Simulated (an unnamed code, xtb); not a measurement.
**C3H8BBr: 5 structures ranked**

5 gas-phase structures of C3H8BBr, from a drawn sample of its isomers (lower ones may exist). Each was relaxed with GFN2-xTB; where two conformers were screened, the lower at r2SCAN-D4/def2-SVP//GFN2-xTB is listed:

A. a singlet given by its coordinates
B. a singlet given by its coordinates
C. `B[C@@H](C)CBr`, a singlet
D. `BCCCBr`, a singlet
E. `BC[C@@H](C)Br`, a singlet

A (Å):

| atom | x (Å) | y (Å) | z (Å) |
| --- | --- | --- | --- |
| C | -1.5750 | -0.3164 | -1.5290 |
| C | -2.2232 | -1.2878 | -0.5813 |
| C | -0.4637 | 0.4732 | -0.8942 |
| B | -2.2797 | 0.1538 | -2.8464 |
| Br | -0.7898 | -1.3851 | -3.1241 |
| H | -1.9043 | 1.1334 | -3.3731 |
| H | -3.3299 | -0.2933 | -3.1195 |
| H | -2.7775 | -0.7111 | 0.1604 |
| H | -2.9266 | -1.9401 | -1.0942 |
| H | -1.4897 | -1.9009 | -0.0558 |
| H | 0.2451 | -0.1654 | -0.3658 |
| H | 0.0758 | 1.0682 | -1.6280 |
| H | -0.9106 | 1.1555 | -0.1700 |

Close contacts (Å): C1–C2 1.50, C1–C3 1.50, C1–B4 1.57, C1–Br5 2.07, B4–Br5 2.16, C2–H8 1.09, C2–H9 1.09, C2–H10 1.09, C3–H11 1.09, C3–H12 1.09, C3–H13 1.09, B4–H6 1.17, B4–H7 1.17.

B (Å):

| atom | x (Å) | y (Å) | z (Å) |
| --- | --- | --- | --- |
| C | -1.4850 | 0.0843 | 2.5940 |
| C | -0.8097 | -0.1989 | 1.2804 |
| C | 0.0646 | 0.9486 | 0.7850 |
| B | -1.9408 | -1.0150 | 3.6083 |
| Br | -0.1660 | 0.1368 | 4.1119 |
| H | -1.6206 | -2.1275 | 3.4186 |
| H | -2.7768 | -0.7620 | 4.3908 |
| H | -1.9593 | 1.0635 | 2.6077 |
| H | -0.2171 | -1.1140 | 1.3522 |
| H | -1.6146 | -0.3843 | 0.5606 |
| H | -0.5202 | 1.8611 | 0.6797 |
| H | 0.8759 | 1.1379 | 1.4865 |
| H | 0.4974 | 0.7053 | -0.1824 |

Close contacts (Å): C1–C2 1.50, C1–B4 1.56, C1–Br5 2.01, C2–C3 1.53, B4–Br5 2.17, C1–H8 1.09, C2–H9 1.09, C2–H10 1.10, C3–H11 1.09, C3–H12 1.09, C3–H13 1.09, B4–H6 1.17, B4–H7 1.17.

**Question.** Estimate their order in r2SCAN-D4/def2-SVP//GFN2-xTB energy at these geometries, lowest first.

**Answer.** Calculated order at r2SCAN-D4/def2-SVP//GFN2-xTB: A (0.0), B (16.3), E (32.5), D (45.3), C (49.6) kJ/mol.

Energies above the lowest of each column, in kJ/mol; the last columns are at r2SCAN-D4/def2-SVP geometries:

| structure | GFN2-xTB | HF/STO-3G | r2SCAN-D4/def2-SVP//GFN2-xTB | r2SCAN-D4/def2-SVP | CCSD(T)/def2-SVP + ΔMP2/def2-TZVPP |
| --- | --- | --- | --- | --- | --- |
| A | 0.0 | 0.0 | 0.0 | 0.0 | 0.0 |
| B | 10.2 | 2.9 | 16.3 | 15.0 | 11.8 |
| E | 29.0 | 24.5 | 32.5 | 34.0 | 30.2 |
| D | 39.4 | 23.7 | 45.3 | 44.8 | 40.8 |
| C | 42.4 | 29.5 | 49.6 | 49.5 | 41.5 |

Every level run on A puts it lowest or level with the lowest. Some further structures that were screened fall inside this span and aren't listed. Flexible structures stand in one conformer each, not always the lowest. ΔMP2 is the change of the MP2 energy from the smaller to the larger basis.

Over these structures GFN2-xTB departs from r2SCAN-D4/def2-SVP//GFN2-xTB by 2.3 kJ/mol on average once a common shift is removed. The r2SCAN-D4/def2-SVP//GFN2-xTB energy: about 5.7 s on a shared host (unnamed code, xtb 6.7.1).

Hardware used for the timed runs behind this: 2 threads of AMD EPYC (Zen 3). The machines were shared, and the unnamed code was a development build.
